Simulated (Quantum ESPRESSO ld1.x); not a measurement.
All-electron atom: the mendelevium ion Md60+ in [Kr] 4d5.

Method: Dirac Kohn-Sham, relativistic LDA (MacDonald-Vosko exchange, VWN5 correlation), spin-unpolarised, spherical densities, point nucleus; open shells fill j = l - 1/2 first; computed with ld1.x of Quantum ESPRESSO 7.5.

Energy parts (hartree):
part                     energy
total                 -32873.01
kinetic                43569.19
electron-nucleus      -82171.31
Hartree                 6043.63
exchange-correlation    -314.52

Orbitals (lengths in bohr, moments of r in powers of bohr; <r^-3> diverges for s and p1/2):
\begin{tabular}{lrrrr}
orbital & occ. & eigenvalue (hartree) & <1/r> & <r^-3> \\ \hline
1s1/2 & 2 & -5455.2321 & 147.2 & - \\
2s1/2 & 2 & -1158.9629 & 38.02 & - \\
2p1/2 & 2 & -1124.3928 & 37.76 & - \\
2p3/2 & 4 & -901.4561 & 25.34 & 49340 \\
3s1/2 & 2 & -390.6797 & 13.80 & - \\
3p1/2 & 2 & -375.5854 & 13.64 & - \\
3p3/2 & 4 & -321.5136 & 10.34 & 13180 \\
3d3/2 & 4 & -299.5818 & 10.22 & 2371 \\
3d5/2 & 6 & -289.1331 & 9.630 & 1725 \\
4s1/2 & 2 & -180.9240 & 6.442 & - \\
4p1/2 & 2 & -174.1499 & 6.338 & - \\
4p3/2 & 4 & -156.1344 & 5.184 & 4592 \\
4d3/2 & 4 & -146.3154 & 5.064 & 830.8 \\
4d5/2 & 1 & -142.8048 & 4.852 & 592.7 \\
\end{tabular}

The highest occupied level is 4d5/2 at -3885.9 eV. The density falls to 0.001 e/bohr^3 at r = 0.76 bohr. For comparison, the ionisation energy in NIST's Atomic Spectra Database is 3926 eV (theoretical). In exact Kohn-Sham theory the highest level is minus the ionisation energy, but local and semilocal functionals leave it too shallow, through self-interaction and a potential that decays too fast; potentials with the right tail come closer.

Beside tabulated values, note that spin-unpolarised runs miss the spin-polarisation part of the exchange energy of open shells.

Time and hardware: the calculation behind this took 0.68 s on one thread of Intel Xeon at 2.6 GHz. The host was shared with other jobs.
